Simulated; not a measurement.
Input (B3LYP-D3(BJ)/def2-TZVP):

Input:
```yaml
crystal:
  periodic: [false, false, false]
  atoms:
    - {symbol: B, position_ang: [-0.57725980, -0.78825758, -0.55987283]}
    - {symbol: O, position_ang: [0.04904203, 0.07411070, 0.07840758]}
    - {symbol: H, position_ang: [0.58249655, 0.66754749, 0.49412095]}
basis:
  gaussian:
    orbitals: def2-TZVP
hamiltonian:
  xc: b3lyp
  dispersion: d3bj
total_charge: -1
magnetization: {spin_polarized: true, initial_magnetization: 1}
relax: {f_tol: 0.002, max_steps: 150}
```

End of the output:

```
the calculation of the forces begins
reference -2739.29359030 eV, -100.6671826837 hartree; 8, 7 occupied and 60, 61 virtual orbitals, 364 factors
relax step  23: F+E_penalty+E_count = -2739.34126866 eV  Δ(F+E_penalty+E_count) = -1.709e-6 eV  max|allowed force component| = 1.746e-3 eV/Å  Δτ_max = 0.0058 Å  (32 SCF iters, accepted)
integrals: 0.01 GiB planned
364 factors; their error is unknown
mean field: 0.15 GiB planned
mean field evaluation 320: about -2739.2934 eV, gradient 1.7e-2 eV
mean field -2739.29340113 eV, -100.6671757316 hartree, gradient 2.4e-5 eV, S^2 0.752862; 1 other end points of the search recorded, 0 dependent functions left out
the calculation of the forces begins
reference -2739.29359030 eV, -100.6671826837 hartree; 8, 7 occupied and 60, 61 virtual orbitals, 364 factors
Total energy: -2739.34145784 eV, -100.6689417832 hartree
Atom 0 at    -0.452176    -0.965372    -0.749196 Å, force    -0.000357     0.001532     0.001471 eV/Å
Atom 1 at    -0.620981    -0.077413     0.094783 Å, force     0.000062    -0.001746    -0.001598 eV/Å
Atom 2 at     1.127435     0.996185     0.667069 Å, force     0.000295     0.000215     0.000127 eV/Å
Dipole moment:    -0.113547     0.288579     0.287756 e Å
```
